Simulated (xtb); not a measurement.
CH3Cl2Si, charge -1, singlet, at a GFN2-xTB geometry of the parent state (a state made from the parent by changing its charge).

Here is a job for xtb.
```
$ xtb mol.xyz --gfn 1 --chrg -1 --uhf 0 --json

# file mol.xyz
7

C     -2.01893835    -0.48835810    -0.00921030
Si    -0.23081554    -0.09736185    -0.53333853
Cl     1.04857991    -1.42708373     0.33708838
Cl     0.27405550     1.77962342     0.08689332
H     -2.11035886    -0.42589345     1.07439724
H     -2.30897346    -1.48877870    -0.31358728
H     -2.72042203     0.21471190    -0.44649774
```

Task: What does this run give for the total energy, partial charges in atom order, HOMO-LUMO gap?

Result: 
```yaml
total_energy: -14.3759 Eh
partial_charges_in_atom_order: C1 -0.15, Si2 -0.31, Cl3 -0.26, Cl4 -0.26, H5 0.00, H6 -0.01, H7 -0.01
HOMO-LUMO gap: 4.45 eV
```
